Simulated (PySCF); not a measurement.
Molecule: SMILES C=C1C=C1C[O][GeH3], C$_{5}$H$_{8}$GeO.

Cartesian coordinates in Å; atom numbers follow the order of the lines, from 1:
```xyz
15

C    -3.2567   -0.8083    0.6720
C    -2.1553   -0.1012    0.7329
C    -1.4012    1.0976    1.0349
C    -0.7271    0.0710    0.5309
C     0.5323   -0.5134    0.0616
O     1.5928    0.4079    0.2126
Ge    3.0160    0.5243   -0.7967
H    -3.2571   -1.8184    0.3001
H    -4.2013   -0.4042    0.9925
H    -1.3931    2.0937    1.4046
H     0.4034   -0.8171   -0.9885
H     0.7421   -1.4246    0.6416
H     3.6528    1.7319   -0.2118
H     3.8586   -0.7165   -0.6671
H     2.5893    0.6851   -2.2311
```

Frames of a GFN2-xTB Langevin trajectory at 300 K; GIAO PBE0/pcSseg-1 shieldings in PySCF 2.14.0 with density-fitted response routines, gas phase, non-relativistic; equivalent atoms averaged within each frame.

Chemical shifts δ = σref − σ; TMS for 13C (186.93 ppm), 1H (31.72 ppm); 17O (336.08 ppm) vs H2O; 73Ge (1330.96 ppm) vs GeMe4, all at this level. The references are static minima.

How do the shifts (ppm) fluctuate along the trajectory?

Results:


```
         time (fs)     C4     C3     C2    C5    C1     O6   Ge7   H10  H13/H14/H15  H11/H12
               250  161.0  134.5  128.9  72.3  61.5   32.8   -63  6.88         5.65     5.49
               425  146.3  143.7  129.0  68.8  68.9  -14.9  -101  8.14         5.98     5.60
               625  156.7  128.6  129.2  68.3  71.1  -12.9   -60  7.79         4.30     6.35
               800  159.3  147.2  122.6  67.5  55.0   10.9   -49  8.19         5.20     5.91
              1000  154.9  129.9  126.8  65.1  61.3  -22.6   -69  7.46         4.58     4.94
    mean of frames  155.7  136.8  127.3  68.4  63.5   -1.3   -69  7.69         5.14     5.66
standard deviation    5.7    8.3    2.8   2.6   6.5   22.8    20  0.54         0.70     0.52
```

5 frames give an uncertainty of the mean of about the standard deviation over 2.2 at best, since frames this close in time may not be independent; classical motion lacks zero-point vibration, and the reference would need the same averaging.

Cost: 5 timed runs behind this (PBE0/pcSseg-1 NMR shielding; inputs of 15 atoms) needed 23 to 24 s of wall time each (median 24 s), on one thread of Intel Xeon Platinum 8375C. The hosts were shared, so the times are rough.
